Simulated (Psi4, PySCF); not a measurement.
The PySCF input:
```python
from pyscf import gto, scf, cc

mol = gto.Mole()
mol.atom = '''
    Si   -0.94269567    0.01012546   -0.02707879
    Cl    0.98099277   -0.01053681    0.02817887
    H    -1.72598901    1.23865864   -0.06654742
    H    -1.75314884   -1.20128934   -0.03339030
'''
mol.basis = 'cc-pvdz'
mol.charge = 1
mol.verbose = 4
mol.build()

mf = scf.RHF(mol)
mf.kernel()

mycc = cc.CCSD(mf, frozen=10)
mycc.kernel()
et = mycc.ccsd_t()
print('E(CCSD(T)) = %.10f' % (mycc.e_tot + et))
```

Task: Convert this to an input for Psi4.

Result: Several could match; the one computed here: 
```
memory 2 GB

molecule mol {
1 1
Si   -0.942696    0.010125   -0.027079
Cl    0.980993   -0.010537    0.028179
H    -1.725989    1.238659   -0.066547
H    -1.753149   -1.201289   -0.033390
}

set {
  basis cc-pvdz
  reference rhf
  freeze_core true
  mp2_type conv
  scf_type pk
  puream true
  d_convergence 1e-8
}

energy('ccsd(t)')
print_variables()
```

Both were run: PySCF gave -749.570514 Eh and Psi4 -749.570514 Eh, 0.000 mEh apart.
